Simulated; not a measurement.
The input (input.yaml):

```yaml
crystal:
  periodic: [false, false, false]
  atoms:
    - { symbol: Sn, position_ang: [0.0, 0.0, 0.0] }
    - { symbol: O, position_ang: [1.2811, 0.0, 1.739] }
    - { symbol: H, position_ang: [0.3715, -0.2814, 2.0762] }
    - { symbol: H, position_ang: [1.8761, 0.0, 0.4941] }
    - { symbol: H, position_ang: [-0.8195, 1.4198, -0.5794] }
    - { symbol: O, position_ang: [-0.9232, -1.5994, -0.6527] }
    - { symbol: H, position_ang: [-1.3778, -2.065, 0.1197] }
basis:
  gaussian: { orbitals: def2-SVP }
hamiltonian:
  xc: pbe
  dispersion: d4
relax:
  f_tol: 0.15
  max_steps: 25
  restrain:
    - { distance: [1, 3], at: 2.21, k: 30.0 }
    - { distance: [0, 1], at: 1.96, k: 30.0 }
    - { distance: [0, 3], at: 1.74, k: 30.0 }
```

Command:

```bash
$ dft run input.yaml --threads 1 --pin off --max-ram 2048MiB --backend cpu --events-out ev --progress --plain --runs-dir out
```

Hardware: 1 thread of Arm Neoverse N1, on a shared host.

Q: Roughly how long does this run take, and how much memory?

A: 33 s, with a peak of 0.14 GiB, for 10 ionic steps.
